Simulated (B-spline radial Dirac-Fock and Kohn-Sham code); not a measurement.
# Scattering functions of Am

System: the Am atom, [Rn] 5f7 6d1 7s1 (not the ground configuration).

Calculated with a radial finite-basis atomic code, using configuration-average Dirac-Fock orbitals. f₀ is the Fourier transform of the spherical electron density, S the Waller-Hartree incoherent function, and s = sin θ/λ.

| s (Å⁻¹) | f₀ | S |
| --- | --- | --- |
| 0 | 95.000 | 0.000 |
| 0.05 | 93.315 | 2.151 |
| 0.1 | 89.539 | 5.689 |
| 0.15 | 85.057 | 9.165 |
| 0.2 | 80.334 | 12.390 |
| 0.25 | 75.645 | 15.318 |
| 0.3 | 71.211 | 18.073 |
| 0.35 | 67.147 | 20.695 |
| 0.4 | 63.473 | 23.152 |
| 0.45 | 60.158 | 25.432 |
| 0.5 | 57.148 | 27.561 |
| 0.6 | 51.857 | 31.513 |
| 0.7 | 47.320 | 35.171 |
| 0.8 | 43.387 | 38.564 |
| 0.9 | 39.960 | 41.710 |
| 1 | 36.950 | 44.618 |
| 1.1 | 34.272 | 47.269 |
| 1.2 | 31.855 | 49.650 |
| 1.4 | 27.609 | 53.665 |
| 1.6 | 24.005 | 56.972 |
| 1.8 | 21.016 | 59.878 |
| 2 | 18.636 | 62.539 |
| 2.5 | 14.859 | 68.408 |
| 3 | 12.733 | 73.168 |
| 3.5 | 11.006 | 76.781 |
| 4 | 9.372 | 79.484 |
| 5 | 6.797 | 83.294 |
| 6 | 5.387 | 85.932 |

f₀ starts at the number of electrons, 95, and has fallen to half at s ≈ 0.70 Å⁻¹. The sum of ⟨r²⟩ over the electrons is 101.1 bohr². It fixes the forward electron scattering factor, f_e(0) = (a₀/3)Σ⟨r²⟩ = 17.834 Å.
